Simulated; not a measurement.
What each rung costs, and what it gives

Saddle point of C3H10Si, singlet (C₃H₁₀Si (C[SiH](C)C) → C₂H₆Si (C=[SiH]C) + CH₄; bonds formed: C2–H4; bonds broken: Si1–C2, C3–H4), PBE0-D4/def2-TZVP structure:

Si1  (-0.519, 0.543, 0.030)
C2  (1.633, 0.081, 0.157)
C3  (-0.694, 0.459, -1.705)
H4  (0.802, 0.163, -0.906)
H5  (-0.403, 1.847, 0.738)
C6  (-1.113, -0.834, 1.126)
H7  (2.425, 0.638, -0.351)
H8  (1.571, 0.488, 1.173)
H9  (1.881, -0.980, 0.208)
H10  (-1.167, -0.401, -2.170)
H11  (-0.649, 1.352, -2.319)
H12  (-0.604, -0.862, 2.090)
H13  (-0.980, -1.796, 0.625)
H14  (-2.184, -0.697, 1.305)
(Å)

Barriers are electronic and count from the start structure reached by relaxing down the imaginary mode.

Basis: as named in each row; cores frozen in the correlated methods. B3LYP uses VWN-RPA correlation. Extrapolation: Hartree–Fock as exp(−7.88 √X), correlation as X^−2.97.

Times are rough, for one single point on 4 threads of a shared host (Arm Neoverse V1).

The estimate by CCSD(T) at an estimated basis limit (MP2 extrapolated from triple and quadruple zeta, plus CCSD(T) − MP2 in triple zeta) is 397.4 kJ/mol.

```tsv
method	basis	time (s)	barrier (kJ/mol)	method less estimate
HF	STO-3G	under 1	805.3	407.9
PBE-D4	STO-3G	under 1	613.6	216.2
SPW92	def2-SVP	under 1	356.1	-41.3
B3LYP-D4	6-31G	under 1	449.3	51.8
PBE-D4	def2-SVP	under 1	371.3	-26.2
PBE0-D4	def2-SVP	1	397.2	-0.2
SPW92	def2-TZVPP	1	344.2	-53.2
BLYP-D4	def2-TZVPP	2	370.7	-26.7
PBE-D4	def2-TZVPP	2	359.4	-38.0
B3LYP-D4	def2-TZVPP	3	390.1	-7.4
BHLYP-D4	def2-TZVPP	3	418.4	21.0
PBE0-D4	def2-TZVPP	3	383.9	-13.5
CAM-B3LYP-D4	def2-TZVPP	3	402.3	4.8
wB97M-V	def2-SVP	4	408.3	10.9
r2SCAN-D4	def2-TZVPP	4	377.2	-20.2
CCSD(T)	def2-SVP	5	428.3	30.9
r2SCAN0-D4	def2-TZVPP	5	393.7	-3.7
B2PLYP	def2-TZVPP	6	396.7	-0.7
PBE-QIDH	def2-TZVPP	6	400.9	3.5
RPA on PBE	def2-TZVPP	6	399.1	1.7
wB97X-V	def2-TZVPP	8	405.4	8.0
wB97M-V	def2-TZVPP	8	396.1	-1.3
B97M-V	def2-TZVPP	10	386.0	-11.4
MP2	def2-QZVPP	28	393.0	-4.4
CCSD(T)	def2-TZVPP	160	402.1	4.7
```

All methods are single points on the PBE0-D4 structures.

The T1 diagnostic stays at or below 0.012. The restricted Hartree–Fock reference is unstable towards an unrestricted one at one or more of these structures.
